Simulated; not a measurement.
The numbers below are computed, except where a source is named.
All-electron atom: Np32+ in [Kr] 4d10 4f12 5s1 5f2 (not the ground configuration).

Level of theory: Dirac Kohn-Sham, PBE, spin-unpolarised, spherical densities, finite nucleus; open shells fill j = l - 1/2 first; Fermi nuclear charge, rms radius 5.7436 fm (a radial shooting solver on a logarithmic mesh with Libxc functionals).

Energy parts (hartree):
part                       energy
total                 -28344.2944
kinetic                34953.1642
electron-nucleus      -71044.6264
Hartree                 8194.3531
exchange-correlation    -447.1854

Orbitals (lengths in bohr, moments of r in powers of bohr; r(90%) holds 90 % of the orbital's charge):
[
 {"orbital": "1s1/2", "occ.": "2", "eigenvalue (hartree)": "-4401.620", "r(90%)": "0.0249", "<1/r>": "124.8"},
 {"orbital": "2s1/2", "occ.": "2", "eigenvalue (hartree)": "-855.9390", "r(90%)": "0.0880", "<1/r>": "31.66"},
 {"orbital": "2p1/2", "occ.": "2", "eigenvalue (hartree)": "-828.0047", "r(90%)": "0.0761", "<1/r>": "31.65"},
 {"orbital": "2p3/2", "occ.": "4", "eigenvalue (hartree)": "-679.4490", "r(90%)": "0.0899", "<1/r>": "23.09"},
 {"orbital": "3s1/2", "occ.": "2", "eigenvalue (hartree)": "-243.9719", "r(90%)": "0.214", "<1/r>": "11.53"},
 {"orbital": "3p1/2", "occ.": "2", "eigenvalue (hartree)": "-231.0857", "r(90%)": "0.205", "<1/r>": "11.45"},
 {"orbital": "3p3/2", "occ.": "4", "eigenvalue (hartree)": "-196.6221", "r(90%)": "0.231", "<1/r>": "9.183"},
 {"orbital": "3d3/2", "occ.": "4", "eigenvalue (hartree)": "-176.0202", "r(90%)": "0.206", "<1/r>": "9.086"},
 {"orbital": "3d5/2", "occ.": "6", "eigenvalue (hartree)": "-169.0483", "r(90%)": "0.213", "<1/r>": "8.634"},
 {"orbital": "4s1/2", "occ.": "2", "eigenvalue (hartree)": "-88.15239", "r(90%)": "0.443", "<1/r>": "5.021"},
 {"orbital": "4p1/2", "occ.": "2", "eigenvalue (hartree)": "-82.27154", "r(90%)": "0.445", "<1/r>": "4.921"},
 {"orbital": "4p3/2", "occ.": "4", "eigenvalue (hartree)": "-72.87483", "r(90%)": "0.491", "<1/r>": "4.152"},
 {"orbital": "4d3/2", "occ.": "4", "eigenvalue (hartree)": "-63.45728", "r(90%)": "0.493", "<1/r>": "3.991"},
 {"orbital": "4d5/2", "occ.": "6", "eigenvalue (hartree)": "-61.68580", "r(90%)": "0.507", "<1/r>": "3.836"},
 {"orbital": "4f5/2", "occ.": "6", "eigenvalue (hartree)": "-49.40930", "r(90%)": "0.496", "<1/r>": "3.610"},
 {"orbital": "4f7/2", "occ.": "6", "eigenvalue (hartree)": "-48.91945", "r(90%)": "0.501", "<1/r>": "3.553"},
 {"orbital": "5s1/2", "occ.": "1", "eigenvalue (hartree)": "-42.62491", "r(90%)": "0.822", "<1/r>": "2.503"},
 {"orbital": "5p1/2", "occ.": "0", "eigenvalue (hartree)": "-40.05971", "r(90%)": "0.840", "<1/r>": "2.429"},
 {"orbital": "5p3/2", "occ.": "0", "eigenvalue (hartree)": "-36.96735", "r(90%)": "0.907", "<1/r>": "2.157"},
 {"orbital": "5d3/2", "occ.": "0", "eigenvalue (hartree)": "-32.91384", "r(90%)": "0.947", "<1/r>": "2.040"},
 {"orbital": "5d5/2", "occ.": "0", "eigenvalue (hartree)": "-32.32650", "r(90%)": "0.965", "<1/r>": "1.987"},
 {"orbital": "5f5/2", "occ.": "2", "eigenvalue (hartree)": "-27.38255", "r(90%)": "1.02", "<1/r>": "1.824"},
 {"orbital": "5f7/2", "occ.": "0", "eigenvalue (hartree)": "-27.22316", "r(90%)": "1.03", "<1/r>": "1.807"},
 {"orbital": "6s1/2", "occ.": "0", "eigenvalue (hartree)": "-25.43833", "r(90%)": "1.33", "<1/r>": "1.509"},
 {"orbital": "6f5/2", "occ.": "0", "eigenvalue (hartree)": "-17.91994", "r(90%)": "1.64", "<1/r>": "1.173"},
 {"orbital": "6f7/2", "occ.": "0", "eigenvalue (hartree)": "-17.83730", "r(90%)": "1.65", "<1/r>": "1.165"}
]

The highest occupied level is 5f5/2 at -745.12 eV. The configuration is held as typed, so some empty levels lie below it. The electron density at the nucleus is 6.748e+06 e/bohr^3.

Cost: the run behind this needed 0.16 s on one thread (processor not recorded).
